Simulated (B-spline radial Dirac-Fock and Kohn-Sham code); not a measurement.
# Form factor and incoherent scattering function of Cr³⁺

System: the Cr³⁺ ion, 1s2 2s2 2p6 3s2 3p6 3d2 4p1 (an excited configuration).

The run's input, task.json:

```json
{"items": [{
  "Z": 24,
  "q": 3,
  "cfg": [[1, 0, 2], [2, 0, 2], [2, 1, 6], [3, 0, 2], [3, 1, 6], [3, 2, 2], [4, 1, 1]],
  "A": 52,
  "rrms": 3.6452,
  "do": ["scatter"],
  "s": [0.0, 0.05, 0.1, 0.15, 0.2, 0.25, 0.3, 0.35, 0.4, 0.45, 0.5, 0.6, 0.7, 0.8, 0.9, 1.0, 1.1, 1.2, 1.4, 1.6, 1.8, 2.0, 2.5, 3.0, 3.5, 4.0, 5.0, 6.0],
  "pz": [0, 0.1, 0.14, 0.21, 0.29, 0.42, 0.6, 0.86, 1.2, 1.8, 2.5, 3.6, 5.2, 7.5, 11.0, 15.0, 22.0, 31.0, 45.0, 64.0, 92.0],
  "hv_scatter": [1000, 5000, 8047.8, 10000, 17479.3, 30000, 100000, 500000]
}]}
```

Command: `python xray_run.py task.json out`

The computed values come from a radial finite-basis atomic code: Dirac-Fock densities. f₀ is the Fourier transform of the spherical electron density, S the Waller-Hartree incoherent function, and s = sin θ/λ. The electron scattering factor follows from the Mott-Bethe formula f_e = 0.023934 Å⁻¹·(Z − f₀)/s².

| s (Å⁻¹) | f₀ | S | f_e (Å) |
| --- | --- | --- | --- |
| 0 | 21.000 | 0.000 | – |
| 0.05 | 20.656 | 0.481 | 32.010 |
| 0.1 | 19.748 | 1.545 | 10.178 |
| 0.15 | 18.531 | 2.681 | 5.817 |
| 0.2 | 17.216 | 3.793 | 4.059 |
| 0.25 | 15.900 | 4.921 | 3.102 |
| 0.3 | 14.616 | 6.034 | 2.496 |
| 0.35 | 13.385 | 7.086 | 2.074 |
| 0.4 | 12.237 | 8.055 | 1.760 |
| 0.45 | 11.196 | 8.936 | 1.513 |
| 0.5 | 10.281 | 9.730 | 1.313 |
| 0.6 | 8.836 | 11.084 | 1.008 |
| 0.7 | 7.831 | 12.164 | 0.790 |
| 0.8 | 7.132 | 13.033 | 0.631 |
| 0.9 | 6.611 | 13.749 | 0.514 |
| 1 | 6.178 | 14.366 | 0.427 |
| 1.1 | 5.780 | 14.916 | 0.360 |
| 1.2 | 5.392 | 15.418 | 0.309 |
| 1.4 | 4.626 | 16.306 | 0.237 |
| 1.6 | 3.904 | 17.047 | 0.188 |
| 1.8 | 3.270 | 17.649 | 0.153 |
| 2 | 2.747 | 18.129 | 0.127 |
| 2.5 | 1.896 | 18.941 | 0.085 |
| 3 | 1.480 | 19.433 | 0.060 |
| 3.5 | 1.266 | 19.778 | 0.044 |
| 4 | 1.128 | 20.046 | 0.034 |
| 5 | 0.913 | 20.433 | 0.022 |
| 6 | 0.724 | 20.673 | 0.015 |

f₀ starts at the number of electrons, 21, and has fallen to half at s ≈ 0.49 Å⁻¹. The sum of ⟨r²⟩ over the electrons is 19.29 bohr². For an ion f_e diverges as s goes to zero, because of the net charge.
